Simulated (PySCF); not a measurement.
[WH(CO)5]-, C5HO5W (charge -1 and singlet state).
Bonds: W1–C3, W1–C5, W1–C7, W1–C9, W1–C11, C3–O4, C5–O6, C7–O8, C9–O10, C11–O12. Hydrogens: H2 on W1.

Method used: PBE0-D3(BJ)/def2-SVP geometry optimisation, gas phase, def2 core potentials past Kr in PySCF 2.14.0.

List the bond lengths and angles at this level.

```tsv
bond	length (pm)
W1–H2	183.4
W1–C3	201.9
W1–C5 and 3 like bonds	204.8
C3–O4	116.3
C5–O6 and 3 like bonds	115.5
```

Bonds in one row agree within 1 pm and their mean is given. A selection of angles:
```tsv
angle	degrees
H2–W1–C3	179.5
H2–W1–C5	86.0
H2–W1–C11	84.2
C3–W1–C5	94.3
C3–W1–C9	95.8
C5–W1–C7	171.6
C5–W1–C9	89.5
C9–W1–C11	168.8
W1–C3–O4	179.7
W1–C5–O6	178.2
```

W1 (tungsten bonded to 5 C and H) is distorted octahedral (the three widest angles are 179.5°, 171.6° and 168.8°, the others run from 84.2° to 95.8°). The C–W distances run from 2.019 Å (W1–C3) to 2.049 Å (W1–C7), a spread of 0.030 Å.

Point group: near C4v, missed by 0.10 Å at most; the miss may be what the optimiser left on a soft mode (C2v holds within 0.08 Å). Not checked by PBE0-D3(BJ)/def2-SVP frequencies. The geometry's basis has no diffuse functions, a weakness for an anion.

On Arm Neoverse V2, one thread, shared host with 96 logical CPUs at a one-minute load of 37, this took 2.8 min of wall time and 0.73 GiB of memory at its peak. These figures are those of the optimisation.
